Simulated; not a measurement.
## Reading a saddle point

A first-order saddle point of CH6BBr, closed shell, PBE0-D4/def2-TZVP, with one imaginary mode of 716i cm⁻¹:

```xyz
9
angstrom
B -0.2861 -0.7925 0.0549
Br 0.6070 -0.9513 -2.0825
H -1.4404 -0.9685 -0.1703
H 0.3924 -1.5739 0.6406
H 0.4122 0.1069 -0.8519
C 0.0652 0.7979 0.4484
H -0.4600 1.5906 -0.0866
H -0.3996 0.7188 1.4396
H 1.1092 1.0721 0.6078
```

Basis: def2-TZVPP and def2-QZVPP; cores frozen in the correlated methods. Filled d shells of the heavier atoms are correlated. The def2 sets are not built for correlating such inner shells, so the correlated values are less sure here. Extrapolation: Hartree–Fock as exp(−7.88 √X), correlation as X^−2.97.

Which contacts change along the imaginary mode, and what lies on either side? (Judge from chemistry; the calculation decides.)

Computed: The step is BH₂Br ([BH2][Br]) + CH₄ → CH₅B ([BH2][CH3]) + HBr, with the molecules in contact on both sides. Shortening one way: B1–C6, Br2–H5; lengthening the same way: B1–Br2, H5–C6.
| pair | one side (Å) | saddle (Å) | other side (Å) |
| --- | --- | --- | --- |
| B1–C6 | 3.43 | 1.68 | 1.56 |
| Br2–H5 | 3.41 | 1.63 | 1.42 |
| B1–Br2 | 1.89 | 2.32 | 2.76 |
| H5–C6 | 1.09 | 1.51 | 3.16 |

Which side is lower, and how far does the saddle lie above each? (Judge from chemistry; the value comes from the calculation.)

The calculation gives: The side with B1–Br2, H5–C6 short is lower by 85.5 kJ/mol; the saddle lies 149.7 kJ/mol above it and 64.2 kJ/mol above the other (CCSD(T) at an estimated basis limit (MP2 extrapolated from triple and quadruple zeta, plus CCSD(T) − MP2 in triple zeta); electronic energies).

No T1 diagnostic of these runs exceeds 0.010. The start structure is not quite a true minimum (one mode of 43i cm⁻¹). The end structure is not quite a true minimum (one mode of 69i cm⁻¹).

Labels in which every atom is bracketed show which atoms are joined, not bond orders.

For scale, one of the runs: CCSD(T)/def2-TZVPP, 194 basis functions, launched by `dft run in.yaml --threads 4 --pin off --events-out ev --progress --plain --max-ram 9574MiB`. The run took 59 s on 4 CPU threads of an Intel Xeon (shared host), with 2.3 GiB of host memory at its peak.
